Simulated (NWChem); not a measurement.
```tsv
	SMILES	formula	geometry optimised at
A	O[SiH2]P	SiPH5O	B3LYP/6-31G* (spherical d)
B	C[Te][GeH3]	CH6GeTe	PBE-D3(BJ)/def2-SVP
C	[F][La]([F])[O][SiH3]	LaSiH3OF2	PBE0/def2-SVP
D	[CH3][Zn][Cl]	CH3ClZn	PBE0/def2-SVP
```

Problem. Rank by dipole moment, lowest first, as NWChem gives it at Hartree-Fock/def2-SVP; def2 core potentials past Kr. Flexible species stand in one conformer each, which need not be the lowest.

Solution. B (1.23 D), A (1.70 D), D (2.52 D), C (4.58 D)
